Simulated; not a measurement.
Ligand exchange: Si(CH3)3F + GaH2(NH2) → Si(CH3)3(NH2) + GaH2F

Gas-phase species: Si(CH3)3F (trimethylsilyl fluoride), singlet; GaH2(NH2), singlet; Si(CH3)3(NH2), singlet; GaH2F `[F][GaH2]`, singlet. The partners trade F for NH2: Si–F and Ga–NH2 bonds give way to Si–NH2 and Ga–F.

Shapes, held fixed at every level: PBE0-D4/def2-TZVP. Flexible molecules stand in one conformer, not always the lowest. Programs: an electronic-structure code. The zero-point and thermal change to 298 K, harmonic and unscaled (PBE0-D4/def2-TZVP), is -1.0 kJ/mol.

```
              level                    kind  ΔH(298 K) (kJ/mol)  less CCSD(T)/def2-TZVPP
        HF/def2-SVP            Hartree–Fock               +45.3                     -9.5
B3LYP-D4/def2-TZVPP           global hybrid               +51.4                     -3.4
 wB97M-V/def2-TZVPP  range-separated hybrid               +52.0                     -2.8
 wB97X-V/def2-TZVPP  range-separated hybrid               +51.1                     -3.7
  B2PLYP/def2-TZVPP           double hybrid               +54.7                     -0.1
       MP2/def2-SVP     perturbation theory               +47.8                     -7.0
    CCSD/def2-TZVPP   coupled cluster or CI               +55.3                     +0.5
 CCSD(T)/def2-TZVPP   coupled cluster or CI               +54.8                      0.0
```

The highest level, CCSD(T)/def2-TZVPP, gives ΔH(298 K) = +54.8 kJ/mol; the levels span +45.3 to +55.3. The column of differences is taken from that level and isn't an error. No measured value is set beside it here. Relativity is left out for Ga. Outer-core shells of Ga are correlated, in sets that cover them unevenly.

Timing: 28 timed runs behind this (inputs of 4 to 16 atoms) needed 0.5 s to 4.2 min of wall time each (median 6 s), on 2 to 8 threads of various AMD EPYC and Arm Neoverse processors (where recorded). Of these: B3LYP-D4/def2-TZVPP single point (4 runs), 0.6 to 6 s each; CCSD(T)/def2-TZVPP single point (4 runs), 2.7 s to 4.2 min each. Each time covers all that its run computed. Some hosts were shared, and the program was a development build.
